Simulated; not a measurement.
The gradient vanishes at this geometry of IrH5.

```xyz
6

Ir     0.1232     0.0438     0.1265
H      0.0161     0.0041     1.8065
H      1.6666     0.0835    -0.5465
H     -0.4668     1.5334    -0.2410
H     -1.1941     0.0441    -0.7954
H     -0.4184    -1.4456    -0.3094
```
Charge 0, spin multiplicity 5.

Task: A frequency calculation with CAM-B3LYP/def2-TZVP with def2 ECPs, unrestricted follows. What does it show?

Result: Minimum. Modes (cm⁻¹): 186, 313, 505, 610, 629, 674 (the lowest ones). At this level the state lies 96.9 kcal/mol above the end found at multiplicity 1. At this point <S²> = 6.00. Spin–orbit coupling is left out, which matters for heavy atoms.
